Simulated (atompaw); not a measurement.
curium PAW (atompaw): all-electron and pseudo phase curves

atompaw 4.2.0.5 input, output lines left out:

```
Cm 96
GGA-PBE scalarrelativistic loggrid 2001 logderivrange -6 5 276
7 7 6 5 0 0
7 0 1.75
7 1 0
6 2 1
5 3 7
0 0 0
c
c
c
c
c
v
v
c
c
c
c
v
v
c
c
c
v
c
v
3
3.00 2.30 2.45 1.85
n
n
y
0.7
n
y
1
n
custom rrkj vanderbiltortho besselshape
4 0 troulliermartins
1.65
1.85
1.80
2.70
3.00
3.00
1.90
1.90
```

The phase is arctan(r·u′/u) with u = r·R(r), unwrapped; energies in Ry, scanned from -6 to 5 Ry. A pole is an energy at which the radial function vanishes at the test radius. The pseudo phase is shifted by a multiple of π to meet the all-electron one at the reference energy, and phase errors are pseudo minus all-electron; the curves can meet again beyond the range given. Levels narrower than the energy grid can be missing from the lists of poles.

```csv
channel,radius (bohr),reference energy (Ry),"poles, all-electron","poles, pseudo",unbroken range about the reference energy with phases within 0.05 rad,phase error 1 Ry above the reference energy (rad)
s,3.02,-0.43,"-4.20, 1.90","-4.20, 1.89",below 4.2,-0.000
p,3.02,-0.16,"-1.86, 3.71","-1.86, 3.82",below 4.8,+0.011
d,3.02,-0.25,0.63,0.63,below 2.8,+0.000
f,3.02,-0.61,"-0.55, 3.59","-0.55, 3.59",the whole range,+0.000
```

Phases in the d channel:

```json
{"E (Ry)": "-6.00", "all-electron": "1.431", "pseudo": "1.431"}
{"E (Ry)": "-5.76", "all-electron": "1.428", "pseudo": "1.428"}
{"E (Ry)": "-5.52", "all-electron": "1.425", "pseudo": "1.425"}
{"E (Ry)": "-5.28", "all-electron": "1.421", "pseudo": "1.421"}
{"E (Ry)": "-5.04", "all-electron": "1.417", "pseudo": "1.418"}
{"E (Ry)": "-4.80", "all-electron": "1.413", "pseudo": "1.413"}
{"E (Ry)": "-4.56", "all-electron": "1.409", "pseudo": "1.409"}
{"E (Ry)": "-4.32", "all-electron": "1.404", "pseudo": "1.404"}
{"E (Ry)": "-4.08", "all-electron": "1.398", "pseudo": "1.399"}
{"E (Ry)": "-3.84", "all-electron": "1.392", "pseudo": "1.393"}
{"E (Ry)": "-3.60", "all-electron": "1.385", "pseudo": "1.386"}
{"E (Ry)": "-3.36", "all-electron": "1.378", "pseudo": "1.378"}
{"E (Ry)": "-3.12", "all-electron": "1.369", "pseudo": "1.369"}
{"E (Ry)": "-2.88", "all-electron": "1.359", "pseudo": "1.359"}
{"E (Ry)": "-2.64", "all-electron": "1.347", "pseudo": "1.348"}
{"E (Ry)": "-2.40", "all-electron": "1.333", "pseudo": "1.334"}
{"E (Ry)": "-2.16", "all-electron": "1.316", "pseudo": "1.317"}
{"E (Ry)": "-1.92", "all-electron": "1.295", "pseudo": "1.295"}
{"E (Ry)": "-1.68", "all-electron": "1.267", "pseudo": "1.267"}
{"E (Ry)": "-1.44", "all-electron": "1.228", "pseudo": "1.228"}
{"E (Ry)": "-1.20", "all-electron": "1.171", "pseudo": "1.171"}
{"E (Ry)": "-0.96", "all-electron": "1.074", "pseudo": "1.075"}
{"E (Ry)": "-0.72", "all-electron": "0.881", "pseudo": "0.881"}
{"E (Ry)": "-0.48", "all-electron": "0.374", "pseudo": "0.374"}
{"E (Ry)": "-0.24", "all-electron": "-0.653", "pseudo": "-0.653"}
{"E (Ry)": "0.00", "all-electron": "-1.209", "pseudo": "-1.209"}
{"E (Ry)": "0.24", "all-electron": "-1.419", "pseudo": "-1.419"}
{"E (Ry)": "0.48", "all-electron": "-1.526", "pseudo": "-1.526"}
{"E (Ry)": "0.72", "all-electron": "-1.595", "pseudo": "-1.595"}
{"E (Ry)": "0.96", "all-electron": "-1.647", "pseudo": "-1.647"}
{"E (Ry)": "1.20", "all-electron": "-1.692", "pseudo": "-1.692"}
{"E (Ry)": "1.44", "all-electron": "-1.736", "pseudo": "-1.735"}
{"E (Ry)": "1.68", "all-electron": "-1.783", "pseudo": "-1.782"}
{"E (Ry)": "1.92", "all-electron": "-1.840", "pseudo": "-1.839"}
{"E (Ry)": "2.16", "all-electron": "-1.916", "pseudo": "-1.912"}
{"E (Ry)": "2.40", "all-electron": "-2.028", "pseudo": "-2.020"}
{"E (Ry)": "2.64", "all-electron": "-2.220", "pseudo": "-2.198"}
{"E (Ry)": "2.88", "all-electron": "-2.592", "pseudo": "-2.532"}
{"E (Ry)": "3.12", "all-electron": "-3.249", "pseudo": "-3.131"}
{"E (Ry)": "3.36", "all-electron": "-3.856", "pseudo": "-3.754"}
{"E (Ry)": "3.60", "all-electron": "-4.178", "pseudo": "-4.112"}
{"E (Ry)": "3.84", "all-electron": "-4.345", "pseudo": "-4.299"}
{"E (Ry)": "4.08", "all-electron": "-4.444", "pseudo": "-4.408"}
{"E (Ry)": "4.32", "all-electron": "-4.508", "pseudo": "-4.479"}
{"E (Ry)": "4.56", "all-electron": "-4.555", "pseudo": "-4.528"}
{"E (Ry)": "4.80", "all-electron": "-4.590", "pseudo": "-4.565"}
```

Time and hardware: the atompaw run behind this took 16 s on one thread (processor not recorded).
